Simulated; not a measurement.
Calculated with an electronic-structure code (gas phase, PBE0-D4/def2-TZVP geometries, no zero-point term in ΔE). CBS: MP2 limit from def2 TZ/QZ plus the TZ coupled-cluster correction, frozen cores. Functionals use def2-TZVPP. B3LYP here is the variant with VWN-RPA as its local correlation; programs differ in this. Elements past krypton have def2 core potentials. For In outer-core shells are correlated without core-valence functions, which leaves a few kJ/mol of doubt a bond. One conformer a species, not always the lowest.

Consider the redistribution: `C[CH2][In]([F])[SH]` + `CB(F)O[SiH3]` → `[F][In]([SH])[O][SiH3]` + `CCB(C)F`.

`C[CH2][In]([F])[SH]`:

Z-matrix (Å, degrees):
```
C
C 1 1.520
H 1 1.093 2 112.1
H 1 1.094 2 110.8 3 -119.6
H 1 1.093 2 112.1 3 120.8
In 2 2.146 1 114.7 3 -60.4
H 2 1.093 1 111.8 3 59.9
H 2 1.093 1 111.8 3 179.4
S 6 2.375 2 134.0 1 -0.1
F 6 1.960 2 117.7 1 179.8
H 9 1.344 6 93.1 2 -0.0
```

`CB(F)O[SiH3]`:

Cartesian coordinates in Å:
```
C -1.527 1.265 0.603
B -0.469 0.452 -0.205
F -0.400 0.611 -1.536
O 0.395 -0.414 0.368
Si 1.588 -1.374 -0.271
H -2.533 1.049 0.231
H -1.374 2.338 0.453
H -1.494 1.052 1.671
H 1.007 -2.340 -1.236
H 2.195 -2.099 0.868
H 2.611 -0.540 -0.946
```

`[F][In]([SH])[O][SiH3]`:

```xyz
9

F    -1.581   -1.012    1.439
In    0.205   -1.106    0.678
S     1.643   -2.864    1.243
O     0.591    0.374   -0.538
Si   -0.213    1.692   -1.084
H     0.718   -3.411    2.053
H    -0.565    2.611    0.033
H    -1.469    1.307   -1.785
H     0.672    2.409   -2.039
```

`CCB(C)F`:

Cartesian coordinates in Å:
```
C -1.534 0.456 -1.191
C -0.779 -0.193 -0.040
B 0.741 0.152 0.094
C 1.695 -0.418 1.195
F 1.282 0.994 -0.794
H -2.586 0.161 -1.205
H -1.496 1.546 -1.125
H -1.100 0.181 -2.155
H -0.858 -1.289 -0.087
H -1.248 0.052 0.924
H 2.158 0.403 1.754
H 2.523 -0.962 0.726
H 1.203 -1.085 1.904
```

Q: Is it downhill or uphill in electronic energy at CCSD(T)/CBS, and by how much? (An estimate is asked.)

A: the program gave: Uphill: ΔE = +88.5 kJ/mol.

Q: What do these levels give: B2PLYP, PBE-QIDH, B3LYP, r2SCANh, BHLYP, MP2/def2-TZVPP? (Estimate.)

A: Computed: B2PLYP 91.2, PBE-QIDH 90.9, B3LYP 93.8, r2SCANh 91.7, BHLYP 92.3, MP2/def2-TZVPP 93.5 kJ/mol.

Q: What do rigid-rotor, harmonic-oscillator terms from PBE0-D4/def2-TZVP frequencies (298.15 K, 1 bar) make of the CCSD(T)/CBS value? (An estimate is asked.)

A: Computed: ΔZPE = -2.7 kJ/mol, ΔH = +86.4 kJ/mol, ΔS = 5 J/(mol·K), ΔG = +84.8 kJ/mol. Modes under 50 cm⁻¹ make the entropy rough.

Largest T1 diagnostic among the species: 0.015.

In def2-TZVPP, CCSD(T) changes the Hartree–Fock value by +4.9 kJ/mol (the triples alone add −0.0 kJ/mol) and MP2 changes it by +7.4 kJ/mol. Leaving LDA and LC-ωPBE aside and taking each functional with its dispersion term where it has one, the values, not all of them listed here, spread over 10.9 kJ/mol, from B97M-V to B3LYP-D4. LDA lies +9.4 kJ/mol from PBE without D4.

Wall times of runs on species here (9 to 13 atoms): LC-wPBE/def2-TZVPP single point (2 runs), 2.1 to 4.8 s each; PBE0-D4/def2-TZVPP single point (4 runs), 2.1 to 7 s each; B3LYP-D4/def2-TZVPP single point (4 runs), 3.3 to 11 s each; PBE0-D4/def2-TZVP relaxation (4 runs), 44 s to 4.1 min each; PBE0-D4/def2-TZVP vibrational analysis (4 runs), 2 to 6.2 min each; CCSD(T)/def2-TZVPP single point (4 runs), 96 s to 9.9 min each. They ran on 4 threads of various Arm Neoverse and Intel Xeon processors (where recorded). Some hosts were shared, and the program was a development build.
